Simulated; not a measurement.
Program: an electronic-structure code. Geometries: PBE0-D4/def2-TZVP. ΔE: electronic, gas phase. CCSD(T)/CBS is the MP2 limit (def2-TZVPP, def2-QZVPP) plus CCSD(T) − MP2 in def2-TZVPP, frozen cores. This one scheme is used for every species. Functionals use def2-TZVPP. def2 core potentials past Kr. For Te outer-core shells are correlated without core-valence functions, which leaves a few kJ/mol of doubt a bond. Each species was taken in one conformer, which may not be the lowest.

Consider the formal exchange of groups at a Te–B bond: `NB(O)[TeH]` + `OC=S` → `OC(=S)[TeH]` + `NBO`.

```csv
species,r2SCAN0-D4 energy (Eh)
`NB(O)[TeH]`,-425.40872
`OC=S`,-512.65472
`OC(=S)[TeH]`,-780.75042
`NBO`,-157.28999
```

Question: Work out ΔE.

Answer: ΔE = (-780.75042) + (-157.28999) − (-425.40872) − (-512.65472) = 0.02303 Eh = +60.5 kJ/mol. CCSD(T)/CBS gives +57.9 kJ/mol.

Largest T1 diagnostic among the species: 0.018.

In def2-TZVPP, CCSD(T) changes the Hartree–Fock value by −15.7 kJ/mol (the triples alone add −4.7 kJ/mol) and MP2 changes it by −19.9 kJ/mol. Leaving LDA and LC-ωPBE aside and taking each functional with its dispersion term where it has one, the values, not all of them listed here, spread over 18.7 kJ/mol, from BLYP-D4 to PBE-QIDH. From r2SCAN to r2SCAN0 (25 % exact exchange), in def2-TZVPP and without D4, ΔE moves by +9.0 kJ/mol.

Wall-clock times of runs on species here (5 to 8 atoms): BLYP-D4/def2-TZVPP single point (4 runs), 1.1 to 2.4 s each; PBE0-D4/def2-TZVP vibrational analysis (4 runs), 22 s to 1.9 min each. They ran on 2 threads of various AMD EPYC, Arm Neoverse and Intel Xeon processors (where recorded). Some hosts were shared with other jobs. The program was a development build.
